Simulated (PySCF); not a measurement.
C7H13O (SMILES CCCC[CH]C(C)=O), doublet, geometry from GFN2-xTB. Base run: B3LYP/STO-3G (PySCF).

Geometry (Å):
```xyz
21

C      3.6142     0.3994    -1.1960
C      2.4161     1.0127    -0.4814
C      1.3770    -0.0474    -0.1283
C      0.1593     0.5697     0.5920
C     -0.8098    -0.4729     0.9670
C     -2.1289    -0.6442     0.4591
C     -2.6433     0.3545    -0.5577
O     -2.8343    -1.5814     0.8379
H      4.3439     1.1670    -1.4419
H      3.3025    -0.0861    -2.1180
H      4.0965    -0.3434    -0.5646
H      2.7526     1.5094     0.4313
H      1.9597     1.7700    -1.1228
H      1.8298    -0.8047     0.5141
H      1.0353    -0.5433    -1.0389
H     -0.2898     1.3305    -0.0451
H      0.5322     1.0547     1.5014
H     -0.4761    -1.2261     1.6682
H     -1.9981     0.3740    -1.4332
H     -2.6751     1.3514    -0.1226
H     -3.6465     0.0666    -0.8594
```
Charge 0, spin multiplicity 2.
Orbitals are unrestricted.
All else is at PySCF's defaults.
Base energy -345.39364 Eh.

The base run was repeated with changes; each row names its change, and settings that it needs were set with it.

```csv
change,ΔE vs base (kcal/mol),<S^2>,SCF cycles,dipole (D),outcome
base,0.000,0.780,13,2.24,converged
charge = -1; multiplicity = 1,69.6,0.000,10,-,converged
charge = 1; multiplicity = 1,160.0,0.000,14,-,converged
charge = 0; multiplicity = 6,465.2,8.759,49,0.80,converged
charge = 2; multiplicity = 2,473.5,0.781,43,-,converged
charge = 2; multiplicity = 2; reference = restricted open-shell,-,-,50,-,not converged
charge = 0; multiplicity = 4,104.5,3.755,10,0.73,converged
reference = restricted open-shell,2.48,0.750,12,2.31,converged
charge = 1; multiplicity = 3,155.0,2.014,12,-,converged
```

Open shells are given as the SCF converged; they aren't shown to be the lowest states, and a large step between rows can be another state.

All states are at the same geometry, so the differences are vertical. Another spin state of an ion may lie lower. Anions depend strongly on diffuse functions, and one that lies above the neutral species isn't bound at this level. A row whose <S^2> is well above S(S+1) is a mixture of spin states.
